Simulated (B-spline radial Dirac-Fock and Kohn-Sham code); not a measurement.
## Fm²⁰⁺: scattering cross sections and density moments

System: the Fm²⁰⁺ ion in the configuration 1s2 2s2 2p6 3s2 3p6 3d10 4s2 4p6 4d10 4f14 5s2 5p6 5d10 6s2.

Model: Dirac-Fock orbitals of the configuration average with a finite nucleus. Program: a radial B-spline solver.

```
Sum of ⟨r⟩                          : 26.24 bohr
Sum of ⟨r²⟩                         : 14.75 bohr²
Sum of ⟨1/r⟩                        : 903.72 per bohr
Langevin diamagnetic susceptibility : -11.7 × 10⁻⁶ cm³/mol
Lamb shielding (α²/3)Σ⟨1/r⟩         : 16040 ppm
```

Coherent scattering is the Thomson cross section weighted by f₀², without anomalous dispersion; incoherent scattering is Klein-Nishina weighted by S. The Lamb formula is the non-relativistic shielding expression. Electron correlation is left out. A dash stands where the photon energy is too low for the impulse approximation behind that column.

```tsv
hν (keV)	coherent (b)	incoherent (b)	incoherent per electron (b)
1	4220	–	–
2	4113	0.8341	0.0104
5	3507	3.805	0.0476
8.0478	2793	7.018	0.0877
10	2402	8.974	0.112
17.4793	1442	15.29	0.191
20	1242	16.95	0.212
100	122.4	30.66	0.383
```

Values without a named source are computed, but for edge energies of neutral atoms, which are taken from tables.
